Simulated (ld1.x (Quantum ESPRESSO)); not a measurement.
The numbers below are computed, except where a source is named.
**Hardness and transferability of assorted potentials**

Generated with ld1.x 7.5 (TM, RRKJ, ultrasoft, PAW), atompaw 4.2 or ONCVPSP 4.0.1. The cutoff is in Ry: for ld1.x and atompaw files where the sum of valence levels is converged to 10 mRy in a Bessel basis, for ONCV files where the hardest occupied wave has 1 mHa per electron of residual kinetic energy. The error is the largest all-electron minus pseudo excitation energy over each file’s own test configurations (ionisations up to +4, promotions, holes and added fractions of an electron), all of which were solved. The labels leave out finer settings (local radius, basis sizes, second energies), which also bear on the numbers. Spin-polarised tests are not counted. The rows are a selection from randomly drawn settings: files with unsolved tests, undetermined cutoffs or missed reference levels are left out.

A true bound ghost makes a file unfit for plane-wave use even where its test errors are small: the radial tests pick states by their node count and pass the ghost by.

```csv
element,potential,cutoff (Ry),largest error (meV),bound ghosts
Al,"PAW, PBE, non-relativistic, rc 2.00/2.60/1.95 (spd), local smoothed, core correction yes, reference 3s1 3p0",6,-16,none
Zr,"TM, Wu–Cohen, scalar-relativistic, rc 2.45/1.85/2.10 (spd), local d, core correction yes, reference 4p6 4d2 5s1.75 5p0",35,-130,s
Nb,"TM, LDA (PZ), fully relativistic, rc 2.60/1.25/2.00 (spd), local s, core correction yes, reference 4p6 4d4 5s0 5p0",80,-629,none
Po,"TM, PBE, scalar-relativistic, rc 1.65/1.70/1.70 (spd), local smoothed, core correction no, reference 6s1 6p5",50,+98,"s, d, p"
```

Fill in the row for Be: TM, PBE, fully relativistic, rc 2.25/2.60 (sp), local s, core correction yes, reference 2s1 2p1.

cutoff 10 Ry, largest error +31 meV, bound ghosts: none.

Fill in the row for Ne: RRKJ, PBE, scalar-relativistic, rc 0.70/0.90/0.90 (spd), local p, core correction yes, reference 2s2 2p5.5.

cutoff 230 Ry, largest error +233 meV, bound ghosts: none.

Fill in the row for I: TM, PBE, scalar-relativistic, rc 1.35/1.60 (sp), local p, core correction yes, reference 5s2 5p4.

cutoff 70 Ry, largest error -144 meV, bound ghosts: s, d.

Cost: 7 timed runs behind this needed 0.61 to 2.3 s of wall time each (median 1.3 s), on one thread (processor not recorded).
